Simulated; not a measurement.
Problem. These are the eigenvalues of the occupied orbitals of an atom or ion with whole-number occupations (eV). All-electron calculation, Dirac Kohn-Sham, exchange-only PBE, spin-unpolarised, spherical densities, finite nucleus; Fermi nuclear charge, rms radius of each element as measured or else 0.836 A^(1/3) + 0.57 fm. Program: a radial shooting solver on a logarithmic mesh with Libxc functionals.

1s1/2: -153638.8
2s1/2: -33226.00
2p1/2: -32350.42
2p3/2: -25851.48
3s1/2: -11547.99
3p1/2: -11151.73
3p3/2: -9560.771
3d3/2: -8962.596
3d5/2: -8657.205
4s1/2: -5542.439
4p1/2: -5363.162
4p3/2: -4815.539

Which element is it, and in what charge state? The configuration may be excited. Open shells, if any, fill j = l - 1/2 first.

Solution. Z = 102, nobelium, charge +66: No66+ in [Kr]. The list shows which subshells hold electrons but not how many an open one holds; the 1s level, -5646.1 hartree, gives Z - s = 106.3 by -(Z - s)^2/2, which with screening and relativity narrows Z to a few neighbours, and the depths of the outer levels then fix element, charge and occupations together.

Cost: the run behind this took 0.09 s on one thread (processor not recorded).
